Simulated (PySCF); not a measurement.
The same groups moved round the core (azulene hydroxy+boryl). All species are isolated molecules in the gas phase. One relaxed conformer stands for each flexible species; it need not be the lowest. Strings in code marks are SMILES.

Level of theory: ωB97X-D3(BJ)/def2-TZVP // PBE0-D3(BJ)/def2-SVP (PySCF). All candidates: neutral, multiplicity 1. Delta-SCF ions had no search for a lower state. Excitations are Tamm–Dancoff values on a coarser integration grid. The basis has no diffuse functions, so Rydberg states are missing or too high.

The T1 excitation (TDA) is 1.35 eV. The brightest of the four lowest singlets (TDA) is 5.13 eV and the vertical ionisation energy (Delta-SCF) comes out as 7.12 eV.

Problem. Name which member has these values.
A. `Bc1ccc2cc(O)cc-2cc1`
B. `Bc1cc2cccc(O)cc-2c1`
C. `Bc1cc(O)cc2cccc-2c1`
D. `Bc1cccc2cc(O)cc-2c1`

Solution. B, `Bc1cc2cccc(O)cc-2c1`. The others give `Bc1cc(O)cc2cccc-2c1`: 1.74 eV, 5.31 eV, 7.23 eV; `Bc1ccc2cc(O)cc-2cc1`: 1.97 eV, 5.41 eV, 7.56 eV; `Bc1cccc2cc(O)cc-2c1`: 2.24 eV, 5.19 eV, 7.62 eV
